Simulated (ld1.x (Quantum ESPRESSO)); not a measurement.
Building the PAW potential for chromium (Cr) (PW91, scalar-relativistic).

The input file (ld1.x (Quantum ESPRESSO) 7.5):

```
&input
   title='Cr', zed=24., rel=1, dft='PW91', iswitch=3,
   config='[Ar] 3d5 4s0 4p1',
   nld=3, rlderiv=2.00, eminld=-8.0, emaxld=5.0, deld=0.04
 /
 &inputp
   pseudotype=3, lpaw=.true., tm=.true., lloc=-2, rcloc=1.65,
   nlcc=.true., new_core_ps=.true., rcore=0.70,
   which_augfun='PSQ', rmatch_augfun_nc=.true.,
   file_pseudopw='Cr.UPF', file_wfcaegen='ae.wfc', file_wfcncgen='nc.wfc', file_beta='beta', file_chi='chi', file_wfcusgen='us.wfc'
 /
6
3S  1  0   2.00   0.00  1.20  1.40  0.0
4S  2  0   0.00   0.00  1.20  1.40  0.0
3P  2  1   6.00   0.00  1.55  1.85  0.0
4P  3  1   1.00   0.00  1.55  1.85  0.0
3D  3  2   5.00   0.00  1.20  1.60  0.0
3D  3  2   0.00   0.20  1.20  1.60  0.0
 &test
   configts(1)='3s2 3p6 3d5 4s0 4p1'
 /
```

Command:

```bash
ld1.x < Cr.in > Cr.out
```

Output (shortened: banner, matrices, multipoles, cross overlaps and the repeated all-electron block are left out):

```
Program LD1 v.7.5
     --------------------------- All-electron run ----------------------------

     Cr
     scalar relativistic calculation

     atomic number is 24.00
     dft =PW91   lsd =0 sic =0 latt =0  beta=0.20 tr2=1.0E-14
     Exchange-correlation= PW91
                           (   1   4   2   2   0   0   0)
     mesh =1183 r(mesh) =  99.18097 a.u. xmin = -7.00 dx = 0.01250
     1 Ry =  13.60569312 eV, c = 137.03599908

     n l     nl                  e(Ry)          e(Ha)          e(eV)
     1 0     1S 1( 2.00)      -432.4553      -216.2277     -5883.8547
     2 0     2S 1( 2.00)       -49.1386       -24.5693      -668.5647
     2 1     2P 1( 6.00)       -41.3275       -20.6637      -562.2887
     3 0     3S 1( 2.00)        -5.5402        -2.7701       -75.3778
     3 1     3P 1( 6.00)        -3.4462        -1.7231       -46.8875
     3 2     3D 1( 5.00)        -0.3179        -0.1589        -4.3247
     4 0     4S 1( 0.00)        -0.3665        -0.1832        -4.9862
     4 1     4P 1( 1.00)        -0.1281        -0.0641        -1.7433

     final scf error:  8.5E-15 reached in  28 iterations

     Etot =   -2101.428407 Ry,   -1050.714204 Ha,  -28591.390026 eV

     Ekin =    2122.650029 Ry,    1061.325015 Ha,   28880.124902 eV
     Encl =   -5012.039410 Ry,   -2506.019705 Ha,  -68192.270129 eV
     Eh   =     885.734324 Ry,     442.867162 Ha,   12051.029396 eV
     Exc  =     -97.773350 Ry,     -48.886675 Ha,   -1330.274195 eV

     normalization and overlap integrals

     s(1S/1S) =  1.000000  <r> =   0.0636  <r2> =    0.0054  r(max) =   0.0417
     s(2S/2S) =  1.000000  <r> =   0.2931  <r2> =    0.1015  r(max) =   0.2428
     s(2P/2P) =  1.000000  <r> =   0.2598  <r2> =    0.0831  r(max) =   0.1988
     s(3S/3S) =  1.000000  <r> =   0.9025  <r2> =    0.9415  r(max) =   0.7764
     s(3P/3P) =  1.000000  <r> =   0.9666  <r2> =    1.1049  r(max) =   0.7961
     s(3D/3D) =  1.000000  <r> =   1.4667  <r2> =    3.0387  r(max) =   0.8369
     s(4S/4S) =  1.000000  <r> =   3.3357  <r2> =   12.9519  r(max) =   2.6763
     s(4P/4P) =  1.000000  <r> =   4.8851  <r2> =   28.4810  r(max) =   3.7979

     ------------------------ End of All-electron run ------------------------

     --------------------- Generating PAW atomic setup --------------------

      Generating local potential from pseudized AE potential:
      Matching radius rcloc =   1.6500
      Enforcing V''(0)=0 (lloc=-2)

      Local pseudo, rcloc= 1.644 Estimated cut-off energy=    11.79 Ry

      Computing core charge for nlcc:

       r > 0.70 : true rho core
      Core charge pseudized with two Bessel functions
      Integrated core pseudo-charge :   1.79
      Wfc-us  3S rcutus= 1.415  Estimated cut-off energy=    26.65 Ry
      Wfc-us  4S rcutus= 1.415  Estimated cut-off energy=    53.60 Ry
      Wfc-us  3P rcutus= 1.863  Estimated cut-off energy=    24.83 Ry
      Wfc-us  4P rcutus= 1.863  Estimated cut-off energy=    47.17 Ry
      Wfc-us  3D rcutus= 1.603  Estimated cut-off energy=    44.60 Ry
      Wfc-us  3D rcutus= 1.603  Estimated cut-off energy=    48.18 Ry

     Required augmentation: PSQ   radius:    1.850000

     Q pseudized with Bessel functions
     Expected ecutrho=     280.7938 due to l1=  2   l2=  2

     Estimated PAW energy = -247.900715 Ryd

     ------------------- End of pseudopotential generation -------------------

     Computing logarithmic derivative in   1.99514
     Computing logarithmic derivative in   1.99514
     Computing the partial wave expansion
     R is outside the sphere for l=    0 j= 0.00
     R is outside the sphere for l=    0 j= 0.00
     R is outside the sphere for l=    1 j= 0.00
     R is outside the sphere for l=    1 j= 0.00
     R is outside the sphere for l=    2 j= 0.00
     R is outside the sphere for l=    2 j= 0.00

     ---------------------- Testing the pseudopotential ----------------------

     Cr
     scalar relativistic calculation

     atomic number is 24.00   valence charge is 14.00
     dft = SLA  PW   GGX  GGC   lsd =0 sic =0 latt =0  beta=0.20 tr2=1.0E-14
     mesh =1183 r(mesh) =  99.18097 xmin = -7.00 dx = 0.01250

     n l     nl             e AE (Ry)        e PS (Ry)    De AE-PS (Ry)
     1 0     3S   1( 2.00)       -5.54017       -5.54016       -0.00000
     2 1     3P   1( 6.00)       -3.44617       -3.44617       -0.00000
     3 2     3D   1( 5.00)       -0.31786       -0.31786        0.00000
     2 0     4S   1( 0.00)       -0.36648       -0.36648       -0.00000
     3 1     4P   1( 1.00)       -0.12813       -0.12813        0.00000

     eps = 5.0E-15  iter = 10

     Etot =   -2101.428407 Ry,   -1050.714204 Ha,  -28591.390026 eV
     Etotps =  -247.900708 Ry,    -123.950354 Ha,   -3372.860960 eV

     Ekin =     199.526666 Ry,      99.763333 Ha,    2714.698583 eV
     Encl =    -495.570925 Ry,    -247.785462 Ha,   -6742.585920 eV
     Ehrt =     145.916910 Ry,      72.958455 Ha,    1985.300703 eV
     Ecxc =     -97.773360 Ry,     -48.886680 Ha,   -1330.274325 eV
     (Ecc =      -4.126078 Ry,      -2.063039 Ha,     -56.138148 eV)

     ---------------------- End of pseudopotential test ----------------------
```

Generation and configuration tests took about 1.9 s on one core of a shared server CPU.
